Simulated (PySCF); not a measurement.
A side-by-side comparison of computed properties.

First species: C5H6FNSi.
Atom-mapped SMILES: `[CH2:1]=[CH:2]/[C:3](=[CH:4]/[C:5]#[N:6])[SiH2:7][F:8]` (hydrogens: H9, H10 on C1; H11 on C2; H12 on C4; H13, H14 on Si7)

Second species: C5H6FNSi.
SMILES: `C[C@@H](F)[SiH2]C#CC#N`

Levels: B3LYP/def2-SVPD for dipole moment, HOMO energy, LUMO energy, HOMO–LUMO gap, static isotropic polarisability and electronic spatial extent ⟨r²⟩ about the centre of nuclear charge; TDDFT B3LYP/def2-SVPD for lowest singlet excitation; TDA B3LYP/def2-SVPD for lowest triplet excitation (Tamm–Dancoff); GFN2-xTB for rotational constant A and rotational constant C. Geometries: GFN2-xTB. All species are isolated and taken at one optimised geometry, non-relativistic unless stated. Electronic properties by PySCF.

Dipoles, sizes and rotational constants follow the conformer. The torsions of the flexible species, by atom-mapped SMILES:
- `[CH2:1]=[CH:2]/[C:3](=[CH:4]/[C:5]#[N:6])[SiH2:7][F:8]`: C1–C2–C3–C4 173°, C2–C3–Si7–F8 -45°
- `[CH3:1][C@@H:2]([F:3])[SiH2:4][C:5]#[C:6][C:7]#[N:8]`: C1–C2–Si4–C5 69°

(1) Which of the two has the higher HOMO–LUMO gap, and by how much?

(2) Which has the higher dipole moment?

(3) Which has the higher rotational constant A?

(4) Which of the two has the higher HOMO energy, and by how much?

(5) Which has the higher T1 energy?

(6) Which of the two has the higher rotational constant C, and by how much?

(7) Which has the higher ⟨r²⟩?

(8) Which of the two has the higher LUMO energy, and by how much?

Answers

(1) The second: 6.17 eV against 4.72 eV, a difference of 1.45 eV.

(2) The first: 3.88 D against 2.65 D, a difference of 1.23 D.

(3) The second: 4.343 GHz against 2.505 GHz, a difference of 1.838 GHz.

(4) The first: -7.44 eV against -8.36 eV, a difference of 0.92 eV.

(5) The second: 3.99 eV against 2.73 eV, a difference of 1.26 eV.

(6) The first: 0.861 GHz against 0.572 GHz, a difference of 0.289 GHz.

(7) The second: 1813 bohr² against 1276 bohr², a difference of 537 bohr².

(8) The second: -2.19 eV against -2.72 eV, a difference of 0.53 eV.

On the first: The dipole matches unit charges of opposite sign 0.81 Å apart (1 e·Å = 4.8032 D). S1 lies 0.11 eV above the HOMO–LUMO gap; its leading configuration is HOMO→LUMO, weight 0.94.

On the second: No computed singlet falls in the visible range (750 to 380 nm, 1.65 to 3.26 eV); S1 lies 1.60 eV above its blue end. A dipole of 2.65 D is allowed in C1, and pure rotational transitions are dipole-allowed.

Run times: of two timed runs behind this (TDDFT B3LYP/def2-SVPD; inputs of 14 atoms), the shorter took 60 s of wall time and the longer 81 s, on one thread of Arm Neoverse N1. The hosts were shared with other jobs, which can slow a run.
